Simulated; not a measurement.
A made-up structure of CH4BFSi, closed shell:

F1  (-0.046, 0.643, -2.740)
B2  (0.256, 0.022, -1.664)
C3  (0.530, -0.590, -0.463)
Si4  (-0.293, 0.168, 0.997)
H5  (1.175, -1.453, -0.349)
H6  (0.685, 0.668, 2.003)
H7  (-1.105, 1.325, 0.523)
H8  (-0.146, 0.785, -3.634)
(Å)

It is relaxed with PBE-D4/def2-SVP and then PBE0-D4/def2-TZVP. Atoms count as bonded within 1.22 times the sum of their covalent radii (H–H: 0.88 Å). The end point is not checked to be a true minimum.

(1) Does its bonding change? (Judge from chemistry; the calculation decides.)

Results:

(1) The calculation gives: Yes. Formed: Si4–H8; broken: F1–H8.

Where it ends: The first stage lowers the energy by 3.07 eV in 20 steps. It ends as CH₄BFSi ([F][B][CH][SiH3]):
```xyz
8
angstrom
F 0.0003 -1.0102 -3.2055
B 0.0695 -0.9109 -1.9319
C 0.1428 -0.7178 -0.5721
Si 0.1608 1.0434 -0.0425
H 0.1883 -1.5165 0.1577
H 1.4027 1.4005 0.6972
H -0.9940 1.3836 0.8336
H 0.0854 1.8961 -1.2633
```

Labels in which every atom is bracketed show which atoms are joined, not bond orders.

For scale, one of the runs: PBE0-D4/def2-TZVP relaxation, 154 basis functions, launched by `dft run in.yaml --threads 2 --pin off --events-out ev --progress --plain --max-ram 4352MiB`. The run took about 81 s on 2 CPU threads of an Arm Neoverse V1 (shared host).
